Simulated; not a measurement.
The numbers below are computed, except where a source is named.
Ts, 117 electrons, occupied as [Rn] 5f14 6d10 7s2 7p5 (a chosen configuration; the ground configuration is not known).

Code: a radial shooting solver on a logarithmic mesh with Libxc functionals. Model: scalar-relativistic Kohn-Sham, SOGGA, spin-polarised, spherical densities, point nucleus; open shells are filled with parallel spins first (spin-orbit coupling, left out, can overturn this in heavy ions).

Energy parts (hartree):
part                        energy
total                  -53171.7787
kinetic                 76165.9680
electron-nucleus      -147085.0465
Hartree                 18482.5168
exchange-correlation     -735.2170

Orbitals (lengths in bohr, moments of r in powers of bohr; <r^-3> diverges for s and p1/2):
| orbital | occ. | eigenvalue (hartree) | <r^-3> | <r^2> |
|---|---|---|---|---|
| 1s up | 1 | -8091.780 | - | 0.0001161 |
| 1s down | 1 | -8091.780 | - | 0.0001161 |
| 2s up | 1 | -1688.658 | - | 0.001683 |
| 2s down | 1 | -1688.657 | - | 0.001683 |
| 2p up | 3 | -1205.446 | 145100 | 0.001901 |
| 2p down | 3 | -1205.446 | 145100 | 0.001901 |
| 3s up | 1 | -457.3379 | - | 0.01114 |
| 3s down | 1 | -457.3376 | - | 0.01114 |
| 3p up | 3 | -329.6807 | 38980 | 0.01424 |
| 3p down | 3 | -329.6805 | 38980 | 0.01424 |
| 3d up | 5 | -263.0223 | 3161 | 0.01229 |
| 3d down | 5 | -263.0221 | 3161 | 0.01229 |
| 4s up | 1 | -134.0226 | - | 0.04981 |
| 4s down | 1 | -134.0223 | - | 0.04981 |
| 4p up | 3 | -92.98713 | 11540 | 0.06635 |
| 4p down | 3 | -92.98681 | 11540 | 0.06635 |
| 4d up | 5 | -67.69179 | 887.9 | 0.07179 |
| 4d down | 5 | -67.69146 | 887.9 | 0.07179 |
| 4f up | 7 | -45.10412 | 208.3 | 0.06413 |
| 4f down | 7 | -45.10381 | 208.3 | 0.06413 |
| 5s up | 1 | -36.75436 | - | 0.1890 |
| 5s down | 1 | -36.75379 | - | 0.1890 |
| 5p up | 3 | -22.97560 | 3420 | 0.2644 |
| 5p down | 3 | -22.97506 | 3420 | 0.2644 |
| 5d up | 5 | -13.59207 | 236.1 | 0.3349 |
| 5d down | 5 | -13.59140 | 236.2 | 0.3349 |
| 6s up | 1 | -7.72044 | - | 0.7384 |
| 6s down | 1 | -7.71901 | - | 0.7384 |
| 5f up | 7 | -5.13242 | 43.05 | 0.4514 |
| 5f down | 7 | -5.13154 | 43.05 | 0.4513 |
| 6p up | 3 | -3.77813 | 775.1 | 1.172 |
| 6p down | 3 | -3.77677 | 775.2 | 1.172 |
| 6d up | 5 | -1.14006 | 37.17 | 2.076 |
| 6d down | 5 | -1.13574 | 37.36 | 2.064 |
| 7s up | 1 | -0.93241 | - | 3.844 |
| 7s down | 1 | -0.91944 | - | 3.813 |
| 7p up | 3 | -0.23296 | 79.21 | 9.216 |
| 7p down | 2 | -0.21274 | 79.14 | 9.374 |

The highest occupied level is 7p down at -5.789 eV. The density falls to 0.001 e/bohr^3 at r = 4.84 bohr. Spin moment in Bohr magnetons: 1. Summed over all electrons, <r^2> = 97.25 bohr^2, which gives a Langevin (diamagnetic) susceptibility term of -77 x 10^-6 cm^3/mol.

Run time: the run behind this took 0.46 s of wall time on one thread (processor not recorded).
